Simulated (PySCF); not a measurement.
## FrP: frontier orbitals

BLYP at R = 3.344 Å; basis Fr cc-pVTZ-X2C, P cc-pVTZ-DK; spin-free X2C with a Gaussian nucleus; PySCF 2.14. State: triplet, unpaired electrons π ↑↑. Only the outer orbitals are listed, counted within each symmetry.

```
spin  orbital  occ.  ε (eV)  on Fr (%)          main shells (%)
   α      17σ     1  -28.06        100                 100 Fr s
   α      18σ     1  -12.41         52          53 Fr p, 46 P s
   α      10π     1  -12.15        100                 100 Fr p
   α      10π     1  -12.15        100                 100 Fr p
   α      19σ     1  -11.41         47          52 P s, 46 Fr p
   α      11π     1   -3.91          6                   94 P p
   α      11π     1   -3.91          6                   94 P p
   α      20σ     1   -3.36         17          82 P p, 12 Fr s
   α      21σ     0   -1.78         93                  82 Fr s
   α      12π     0   -0.50        100         80 Fr p, 20 Fr d
   α      12π     0   -0.50        100         80 Fr p, 20 Fr d
   β      17σ     1  -28.06        100                 100 Fr s
   β      10π     1  -12.15        100                 100 Fr p
   β      10π     1  -12.15        100                 100 Fr p
   β      18σ     1  -12.11         90           91 Fr p, 8 P s
   β      19σ     1  -10.21         11           89 P s, 9 Fr p
   β      20σ     1   -2.87         27          72 P p, 22 Fr s
   β      11π     0   -2.32         14          86 P p, 10 Fr d
   β      11π     0   -2.32         14          86 P p, 10 Fr d
   β      21σ     0   -1.73         85  72 Fr s, 15 P p, 8 Fr p
```

Task: Which are the highest filled and the lowest empty level, where do they sit, and how wide is the gap?

Result: Highest filled β 20σ at -2.87 eV (in %: 72 P p, 22 Fr s); lowest empty β 11π at -2.32 eV (in %: 86 P p, 10 Fr d); the gap at BLYP is 0.55 eV.

| Property | Result |
| --- | --- |
| bond order (Mayer) | 0.95 |
| ⟨S²⟩ | 2.023 |
| charge on Fr (Mulliken, basis-dependent) | 0.43 |
| charge on Fr (Löwdin, basis-dependent) | 0.16 |
| dipole moment (positive dipole means Fr(−)P(+)) | -7.71 D |

Spin–orbit coupling is left out, which matters for elements this heavy, above all for dissociation energies. The state is the lowest determinant that a PBE0 search found; another state may lie lower at other levels.
